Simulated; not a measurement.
Reactions of `C=C(F)[SiH2][SeH]`.

Gas-phase electronic energies from the program, PBE0-D4/def2-TZVP geometries. CCSD(T)/CBS adds triple-zeta CCSD(T) − MP2 to the extrapolated MP2 energy (def2 sets, frozen cores). This one scheme is used for every species. DFT in def2-TZVPP. def2 core potentials past Kr. For Ge, In, Se outer-core shells are correlated without core-valence functions, which leaves a few kJ/mol of doubt a bond. Scalar relativity is left out up to krypton. One conformer a species, not always the lowest.

```
                                                                     reaction  ωB97X-V (kJ/mol)  CCSD(T)/CBS(def2) (kJ/mol)
     `C=C(F)[SiH2][SeH]` + `[OH][InH][F]` → `[F][InH][SeH]` + `C=C(F)[SiH2]O`              -114                        -112
                      `C=C(F)[SiH2][SeH]` + `CF` → `C=C(F)CF` + `[SiH3][SeH]`                12                          19
`C=C(F)[SiH2][SeH]` + `O=C(O)O[SiH3]` → `O=C(O)[SiH2][SeH]` + `C=C(F)O[SiH3]`                50                          52
 `C=C(F)[SiH2][SeH]` + `[F][InH][Cl]` → `[F][In]([Cl])[SeH]` + `C=C(F)[SiH3]`               -37                         -42
                        `C=C(F)[SiH2][SeH]` + PH₃ → `P[SeH]` + `C=C(F)[SiH3]`                47                          49
        `C=C(F)[SiH2][SeH]` + `FB[SiH3]` → `C=C(F)[SiH3]` + `FB([SiH3])[SeH]`               -18                         -19
                       `C=C(F)[SiH2][SeH]` + CH₃SH → `CS[SiH2][SeH]` + `C=CF`               -63                         -66
  `C=C(F)[SiH2][SeH]` + `B[CH2][GeH3]` → `B[CH2][GeH2][SeH]` + `C=C(F)[SiH3]`                 3                           4
                    `C=C(F)[SiH2][SeH]` + `CCC` → `CC[SiH2][SeH]` + `C=C(C)F`               -26                         -24
              `C=C(F)[SiH2][SeH]` + `C=CCl` → `C=C(Cl)[SeH]` + `C=C(F)[SiH3]`               108                         110
```

Largest T1 diagnostic: 0.017, for `[OH][InH][F]`.

Wall-clock times of runs on species here (4 to 12 atoms): PBE0-D4/def2-TZVPP single point (27 runs), 0.35 to 4.2 s each on 2 to 4 threads; wB97X-V/def2-TZVPP single point (27 runs), 0.9 to 16 s each on 2 to 4 threads; PBE0-D4/def2-TZVP vibrational analysis (19 runs), 7.5 s to 3.4 min each on 2 to 4 threads; CCSD(T)/def2-TZVPP single point (27 runs), 1 s to 4.7 min each on 2 to 4 threads, plus one NVIDIA H100 GPU for 2 of the runs. They ran on various AMD EPYC, Arm Neoverse and Intel Xeon processors (where recorded). Some hosts and some GPUs were shared with other jobs. The program was a development build.
